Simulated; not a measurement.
`[F][InH][SeH]` + `F[SiH]1CC1=S` → `[F][In]([F])[SeH]` + `S=C1C[SiH2]1`  (redistribution)

Isolated molecules relaxed with PBE0-D4/def2-TZVP; ΔE leaves out vibrations. CCSD(T)/CBS adds triple-zeta CCSD(T) − MP2 to the extrapolated MP2 energy (def2 sets, frozen cores). Functionals use def2-TZVPP. Elements past krypton have def2 core potentials. For In, Se outer-core shells are correlated without core-valence functions, which leaves a few kJ/mol of doubt a bond. Scalar relativity is left out up to krypton. One conformer a species, not always the lowest.

CCSD(T)/CBS gives +74.5 kJ/mol.

Question: Another level gave +73.0 kJ/mol. Which?
A. BHLYP/def2-TZVPP
B. CCSD(T)/def2-TZVPP
C. revPBE/def2-TZVPP
D. LC-ωPBE/def2-TZVPP

Answer: D. LC-ωPBE 73.0, CCSD(T)/def2-TZVPP 78.0, BHLYP 82.3, revPBE 64.4 kJ/mol.

Question: What do rigid-rotor, harmonic-oscillator terms from PBE0-D4/def2-TZVP frequencies (298.15 K, 1 bar) make of the CCSD(T)/CBS value? (Estimate.)

Answer: the program gave: ΔZPE = +1.2 kJ/mol, ΔH = +76.6 kJ/mol, ΔS = 8 J/(mol·K), ΔG = +74.2 kJ/mol.

Largest T1 diagnostic among the species: 0.017.

At CCSD(T), def2-SVP lies −20.7 kJ/mol from the extrapolated value and def2-TZVPP +3.5 kJ/mol. From r2SCAN to r2SCAN0 (25 % exact exchange), in def2-TZVPP and without D4, ΔE moves by +5.5 kJ/mol. In def2-TZVPP, CCSD(T) changes the Hartree–Fock value by −4.3 kJ/mol (the triples alone add −2.7 kJ/mol) and MP2 changes it by −3.1 kJ/mol.

CCSD(T)/CBS has its own doubt, a few kJ/mol and more with outer-core shells, so smaller differences from it don't rank the levels.

Wall-clock times of runs on species here (5 to 8 atoms): LC-wPBE/def2-TZVPP single point (4 runs), 2.4 to 4.1 s each; PBE0-D4/def2-TZVP vibrational analysis (4 runs), 89 s to 2.2 min each. They ran on 2 threads of various AMD EPYC, Arm Neoverse and Intel Xeon processors. The hosts were shared, so the times are rough. The program was a development build.
